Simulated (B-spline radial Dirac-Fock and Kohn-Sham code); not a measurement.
**Photoabsorption cross section of Th by shell**

System: atomic thorium, configuration 1s2 2s2 2p6 3s2 3p6 3d10 4s2 4p6 4d10 4f14 5s2 5p6 5d10 5f1 6s2 6p6 6d1 7s2 (an excited configuration).

Method: independent-particle photoionisation in a Dirac-Hartree-Slater potential with a Latter tail, all multipoles, thresholds from Dirac-Fock ΔSCF. Computed with a radial B-spline solver.

Computed thresholds (eV): K 109646.4, L1 20481.3, L2 19696.4, L3 16303.7, M1 5194.7, M2 4841.0, M3 4056.9, M4 3496.3, M5 3337.7, N1 1339.6, N2 1180.8, N3 977.0, N4 722.3, N5 684.6, N6 348.2, N7 338.9, O1 301.9, O2 239.3, O3 193.2, O4 98.69, O5 91.89, O6 3.91, O7 3.46, P1 50.66, P2 30.97, P3 23.25, P4 4.56, P5 4.34, Q1 5.05.

| photon energy (eV) | total (b) | K (%) | L (%) | M (%) | N (%) | O (%) | P (%) | Q (%) |
| --- | --- | --- | --- | --- | --- | --- | --- | --- |
| 21.22 | 5.232e+06 | – | – | – | – | 44.4 | 53.6 | 2.1 |
| 37.9 | 1.187e+07 | – | – | – | – | 26.3 | 73.5 | 0.3 |
| 80 | 1.963e+06 | – | – | – | – | 49.9 | 49.5 | 0.6 |
| 119 | 6.214e+06 | – | – | – | – | 94.0 | 5.9 | 0.1 |
| 400 | 1.781e+06 | – | – | – | 69.1 | 27.8 | 3.1 | 0.1 |
| 800 | 3.433e+06 | – | – | – | 91.1 | 8.2 | 0.6 | 0.0 |
| 1620 | 1.046e+06 | – | – | – | 89.1 | 10.1 | 0.8 | 0.0 |
| 4610 | 392100 | – | – | 74.2 | 21.8 | 3.7 | 0.3 | 0.0 |
| 4630 | 387800 | – | – | 74.1 | 21.8 | 3.7 | 0.3 | 0.0 |
| 6000 | 227500 | – | – | 76.4 | 19.6 | 3.6 | 0.4 | 0.0 |
| 9500 | 72130 | – | – | 76.1 | 19.6 | 3.9 | 0.5 | 0.0 |
| 15000 | 22300 | – | – | 75.7 | 19.6 | 4.2 | 0.6 | 0.0 |
| 21400 | 34060 | – | 74.1 | 19.5 | 5.1 | 1.1 | 0.2 | 0.0 |
| 30700 | 13490 | – | 74.9 | 18.9 | 4.9 | 1.1 | 0.2 | 0.0 |
| 59318.2 | 2356 | – | 75.4 | 18.4 | 4.9 | 1.1 | 0.2 | 0.0 |
| 80000 | 1050 | – | 75.5 | 18.3 | 4.8 | 1.1 | 0.2 | 0.0 |
